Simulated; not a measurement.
All-electron atom: the ytterbium ion Yb+ in [Xe] 4f14 6s1. All-electron calculation, Dirac Kohn-Sham, PBEsol, spin-unpolarised, spherical densities, point nucleus; speed of light set to 411.108 atomic units (3 times the physical value, a model run). Program: a radial shooting solver on a logarithmic mesh with Libxc functionals.

Normalised radial functions P(r) = r R(r) (large component), r in bohr:

r           4d5/2    5p3/2    6s1/2
0.003371   0.0003   0.0062   0.0288
0.005361   0.0010   0.0146   0.0390
0.008527   0.0037   0.0329   0.0472
0.01356    0.0134   0.0692   0.0457
0.02157    0.0448   0.1295   0.0224
0.0343     0.1352   0.1982  -0.0283
0.05455    0.3465   0.2000  -0.0763
0.08676    0.6825   0.0173  -0.0424
0.138      0.8414  -0.2709   0.0827
0.2195     0.2041  -0.1734   0.0755
0.349     -1.0581   0.3719  -0.1354
0.5551    -1.4380   0.2591  -0.0637
0.8829    -0.7037  -0.6112   0.2511
1.404     -0.1316  -0.9175   0.1187
2.233     -0.0071  -0.4750  -0.3848
3.523     -0.0001  -0.0996  -0.5835
5.604     0.0000  -0.0059  -0.3073
8.912     0.0000  -0.0001  -0.0490

4d5/2: eigenvalue -184.82 eV, 1 radial node at r = 0.238 bohr, <r> = 0.563 bohr, 90 % of the charge inside 0.847 bohr. 5p3/2: eigenvalue -32.568 eV, 3 radial nodes at r = 0.0892, 0.257, 0.645 bohr, <r> = 1.50 bohr, 90 % of the charge inside 2.22 bohr. 6s1/2: eigenvalue -8.582 eV, 5 radial nodes at r = 0.0272, 0.103, 0.262, 0.607, 1.58 bohr, <r> = 3.79 bohr, 90 % of the charge inside 5.52 bohr.

The run behind this took 0.25 s (wall time) on one thread of Arm Neoverse N1. The host was shared with other jobs.
